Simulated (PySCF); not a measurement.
# Finite-field polarisability of B⁻ (boron, charge -1)

[He] 2s2 2p2, high-spin 3P determinant. Computed with PySCF 2.14 in aug-cc-pVQZ, with no relativity, point nucleus. Frozen: 1s2. Energy changes in a uniform field (μhartree):

```json
{"axis": "x", "F (au)": "0.0018", "HF": "-99.474", "MP2": "-109.672", "CCSD": "-113.685", "CCSD(T)": "-117.927"}
{"axis": "x", "F (au)": "0.0036", "HF": "-398.139", "MP2": "-438.912", "CCSD": "-454.992", "CCSD(T)": "-471.948"}
{"axis": "y", "F (au)": "0.0011", "HF": "-94.493", "MP2": "-94.445", "CCSD": "-109.620", "CCSD(T)": "-113.631"}
{"axis": "y", "F (au)": "0.0022", "HF": "-384.265", "MP2": "-375.943", "CCSD": "-441.354", "CCSD(T)": "-456.402"}
```

By symmetry the remaining axis equals y.

Derive α along x at CCSD(T) from the two fields.

With ΔE = −αF²/2 − γF⁴/24, α = −(16 ΔE(F) − ΔE(2F))/(6F²) = 72.78 bohr³.

And the mean polarisability at each level?

The components xx, yy, zz at CCSD(T) are 72.78, 187.6, 187.6, the third axis being equal by symmetry to one of the two computed. Means: HF 124.0, MP2 126.8, CCSD 143.9, CCSD(T) 149.3 bohr³.

The polarisability of an anion needs two sets of diffuse s and p functions; this basis lacks them, so these values show the method and not the converged property.
